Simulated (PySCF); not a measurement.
29Si chemical shifts

- GIAO PBE0/pcSseg-1 shieldings
- coordinates at the GFN2-xTB level
- program: PySCF 2.14.0 with density-fitted response routines
- single conformer, relativity neglected, no solvent model, averaged over atoms made equivalent by symmetry, fast rotation or ring inversion

Shieldings were converted by a linear fit to measured shifts: 29Si: δ = 279.94 − 0.822σ (rms 8.9 ppm, 72 shifts, 25.8 ppm with the 6 outliers that the fit left out vs TMS, solution or neat liquid). Occasional misses reach two or three times the rms, and more in compound classes unlike the fitted ones.

**Question.** Give the 29Si shifts of `C[C@@H](F)[SiH](O[SiH3])O[SiH3]`, `C=NC[SiH2][Si@@H](O)NC(C)=O`, `CC[Si@H](O[SiH3])O[SiH2]F`, `C[C@H](F)[SiH2]O[SiH2]O[SiH3]`.

**Answer.** 
| compound | environment | δ (ppm) |
| --- | --- | --- |
| [CH3:1][C@@H:2]([F:3])[SiH:4]([O:5][SiH3:6])[O:7][SiH3:8] | Si6: silicon bonded to O, 3 H | -41.2 |
| [CH3:1][C@@H:2]([F:3])[SiH:4]([O:5][SiH3:6])[O:7][SiH3:8] | Si4: silicon bonded to C, 2 O, H | -41.2 |
| [CH3:1][C@@H:2]([F:3])[SiH:4]([O:5][SiH3:6])[O:7][SiH3:8] | Si8: silicon bonded to O, 3 H | -41.6 |
| [CH2:1]=[N:2][CH2:3][SiH2:4][Si@@H:5]([OH:6])[NH:7][C:8]([CH3:9])=[O:10] | Si5: silicon bonded to N, O, Si, H | -23.9 |
| [CH2:1]=[N:2][CH2:3][SiH2:4][Si@@H:5]([OH:6])[NH:7][C:8]([CH3:9])=[O:10] | Si4: silicon bonded to C, Si, 2 H | -77.6 |
| [CH3:1][CH2:2][Si@H:3]([O:4][SiH3:5])[O:6][SiH2:7][F:8] | Si3: silicon bonded to C, 2 O, H | -32.3 |
| [CH3:1][CH2:2][Si@H:3]([O:4][SiH3:5])[O:6][SiH2:7][F:8] | Si7: silicon bonded to F, O, 2 H | -34.1 |
| [CH3:1][CH2:2][Si@H:3]([O:4][SiH3:5])[O:6][SiH2:7][F:8] | Si5: silicon bonded to O, 3 H | -41.1 |
| [CH3:1][C@H:2]([F:3])[SiH2:4][O:5][SiH2:6][O:7][SiH3:8] | Si4: silicon bonded to C, O, 2 H | -30.9 |
| [CH3:1][C@H:2]([F:3])[SiH2:4][O:5][SiH2:6][O:7][SiH3:8] | Si8: silicon bonded to O, 3 H | -41.8 |
| [CH3:1][C@H:2]([F:3])[SiH2:4][O:5][SiH2:6][O:7][SiH3:8] | Si6: silicon bonded to 2 O, 2 H | -48.2 |

**Question.** Order these by 29Si shift, lowest first.
A. Fc1cc([SiH3])n(C2CC2)n1
B. C#C[Si@](C)(N)COC
C. C[C@@H](C(=O)C[SiH3])S(=O)(=O)O
D. C=CC1([Si](F)(F)F)C=C1
E. C=C(C)[C@@H]1O[Si@H](Cl)OC1=O

**Answer.** A (-80.6 ppm, silicon bonded to C, 3 H), D (-59.4 ppm, silicon bonded to C, 3 F), C (-50.7 ppm, silicon bonded to C, 3 H), B (-29.1 ppm, silicon bonded to 3 C, N), E (-18.7 ppm, silicon bonded to Cl, 2 O, H, in a 5-membered ring).

Timing: 9 timed runs behind this (PBE0/pcSseg-1 NMR shielding; inputs of 14 to 22 atoms) needed 47 s to 3.5 min of wall time each (median 89 s), on one thread of various Arm Neoverse and Intel Xeon processors. The hosts were shared with other jobs.
